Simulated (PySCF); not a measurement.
SMILES Oc1ccccc1 (C6H6O) (GFN2-xTB optimised geometry):

```
13

O     -1.337    -2.268     0.000
C     -0.694    -1.068     0.000
C     -1.382     0.139     0.000
C     -0.684     1.333     0.000
C      0.699     1.334     0.000
C      1.385     0.130     0.000
C      0.698    -1.068     0.000
H     -2.292    -2.126     0.000
H     -2.465     0.139     0.000
H     -1.228     2.267     0.000
H      1.241     2.268     0.000
H      2.465     0.123     0.000
H      1.216    -2.014     0.000
```

Calculation: PySCF with PBE0/def2-TZVP.

### Question
What are the frontier orbital energies and the dipole moment?

### Answer
HOMO-2 -9.60 eV, HOMO-1 -7.38 eV, HOMO -6.53 eV, LUMO -0.23 eV, LUMO+1 0.23 eV; dipole moment 1.33 D.

On the same geometry PBE/def2-TZVP in PySCF gives HOMO-2 -8.07 eV, HOMO-1 -6.34 eV, HOMO -5.48 eV, LUMO -1.12 eV, LUMO+1 -0.68 eV; dipole moment 1.30 D.

Meta-Löwdin charges at PBE0/def2-TZVP: O1 -0.47, C2 0.22, C3 -0.19, C4 -0.11, C5 -0.15, C6 -0.11, C7 -0.16, H8 0.35, H9 0.11, H10 0.12, H11 0.12, H12 0.13, H13 0.13.
